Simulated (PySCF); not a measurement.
PySCF input:

```python
from pyscf import gto, scf, dft

mol = gto.M(
    atom='''
    Sb    0.00257964   -0.00328867    0.34540711
    F    -1.31061602   -0.95160558   -0.65180333
    F    -0.18142934    1.61584890   -0.63579149
    F     1.47742737   -0.64560754   -0.66971215
    ''',
    basis='def2-tzvpd',
    ecp='def2-tzvp',
    charge=0,
    spin=0,
    verbose=4,
)

mf = dft.RKS(mol, xc='tpssh').density_fit(auxbasis='def2-universal-jkfit')
mf.grids.level = 3
mf.conv_tol = 1e-9
mf.max_cycle = 100
mf.max_memory = 1500
mf.kernel()
if not mf.converged:
    mf = mf.newton()
    mf.kernel(mf.make_rdm1())
mf.analyze()
```

Predict the final energy.

-539.93712 Eh (TPSSh/def2-TZVPD).
